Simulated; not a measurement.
Reactions of ClH₅OSiSn, SMILES `O[SiH2][SnH2][Cl]`.

Program: an electronic-structure code. Geometries: PBE0-D4/def2-TZVP. ΔE: electronic, gas phase. CBS: MP2 limit from def2 TZ/QZ plus the TZ coupled-cluster correction, frozen cores. This one scheme is used for every species. Elements past krypton have def2 core potentials. For Sn outer-core shells are correlated without core-valence functions, which leaves a few kJ/mol of doubt a bond. Each species was taken in one conformer, which may not be the lowest.

(1) Order these by ΔE at CCSD(T)/CBS, lowest first. (An estimate is asked.)
A. `O[SiH2][SnH2][Cl]` + `OC(O)F` → `O[SiH2]OC(O)F` + `[Cl][SnH3]`
B. `O[SiH2][SnH2][Cl]` + H₂O → `[OH][SnH2][Cl]` + silanol
C. `O[SiH2][SnH2][Cl]` + `[SiH3][SiH2]S` → `O[SiH2][SiH]([SiH3])S` + `[Cl][SnH3]`
D. `O[SiH2][SnH2][Cl]` + `O[Si](O)(O)S` → `O[SiH2]S[Si](O)(O)O` + `[Cl][SnH3]`
E. `O[SiH2][SnH2][Cl]` + HCl → `[Cl][SnH2][Cl]` + silanol
F. `O[SiH2][SnH2][Cl]` + orthosilicic acid → `O[SiH2]O[Si](O)(O)O` + `[Cl][SnH3]`

Largest T1 diagnostic: 0.013, for `O[SiH2][SiH]([SiH3])S`.

## Answers

(1) F (-104.0 kJ/mol), A (-84.5 kJ/mol), E (-60.9 kJ/mol), D (-51.2 kJ/mol), B (+6.8 kJ/mol), C (+28.2 kJ/mol).

Wall-clock times of runs on species here: PBE0-D4/def2-TZVP vibrational analysis (10 runs), 0.8 s to 4.1 min each. They ran on 2 to 4 threads of Arm Neoverse V1 (where recorded). Some shared hosts; development build.
